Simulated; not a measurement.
System: C$_{3}$H$_{6}$O, charge 0, singlet. C3H6O (SMILES C=CCO).
B3LYP-D3(BJ)/def2-TZVP minimum from the program:
```
C
C 1 1.3271
H 2 1.0825 1 121.90
H 2 1.0847 3 116.79 1 179.46
H 1 1.0863 2 120.26 3 -1.03
C 1 1.4963 5 115.57 2 178.75
H 6 1.0922 1 110.53 5 60.03
H 6 1.0967 7 107.77 1 -120.37
O 6 1.4280 7 105.02 8 -118.62
H 9 0.9640 6 107.86 7 -175.79
```
Charge 0, spin multiplicity 1.

Total energies in hartree. UHF or UKS for unpaired electrons; spin-orbit terms are left out. Cores are frozen in correlated methods. No relativity. For partners of very few electrons the exact lower level stands in for a higher one.

```tsv
species	HF/cc-pVTZ	CCSD(T)/cc-pVTZ	HF/cc-pVQZ	CCSD(T)/cc-pVQZ	CCSD(T)/cc-pVDZ	CCSDT(Q)/cc-pVDZ
1: C3H6O (SMILES C=CCO)	-191.99761	-192.80225	-192.01169	-192.86203	-192.59676	-192.59913
2: C (triplet)	-37.69157	-37.78076	-37.69331	-37.78654	-37.76038	-37.76071
3: O (triplet)	-74.81176	-74.97396	-74.81729	-74.99357	-74.90995	-74.91013
4: H (doublet)	-0.49981	-0.49981	-0.49995	-0.49995	-0.49928	-0.49928
```

**Question.** Work out the enthalpy of formation at 298 K (by atomisation, with harmonic B3LYP-D3(BJ) thermal terms and the atoms' measured values of the G2/97 table; no spin-orbit terms) in kcal/mol: take Hartree-Fock from cc-pVQZ, extrapolate the CCSD(T) correlation energy as X^-3 (X = 3, 4), and add CCSDT(Q) - CCSD(T) in cc-pVDZ. The further terms named in the bracket sum to +1.47868 hartree. 1 hartree = 627.51 kcal/mol.

**Answer.** 
Species 1: correlation (64·(-0.85034) - 27·(-0.80464))/37 = -0.88369; step -0.00237; E1 = -192.01169 + (-0.88369) + (-0.00237) = -192.89775
Species 2: correlation (64·(-0.09323) - 27·(-0.08919))/37 = -0.09618; step -0.00033; E2 = -37.69331 + (-0.09618) + (-0.00033) = -37.78982
Species 3: correlation (64·(-0.17628) - 27·(-0.16220))/37 = -0.18655; step -0.00018; E3 = -74.81729 + (-0.18655) + (-0.00018) = -75.00402
Species 4: correlation (64·(0.00000) - 27·(0.00000))/37 = 0.00000; step +0.00000; E4 = -0.49995 + (0.00000) + (+0.00000) = -0.49995
+1·E1 -3·E2 -1·E3 -6·E4 +1.47868 = -0.04589 hartree = -28.8 kcal/mol. Measured: -29.8 kcal/mol, -124.5 kJ/mol (CRC Handbook, as tabulated in the package chemicals); atomic spin-orbit terms, which the calculations lack, would raise the computed values. The composite differs from it by +1.0 kcal/mol; core, relativistic and spin-orbit terms are not in it.
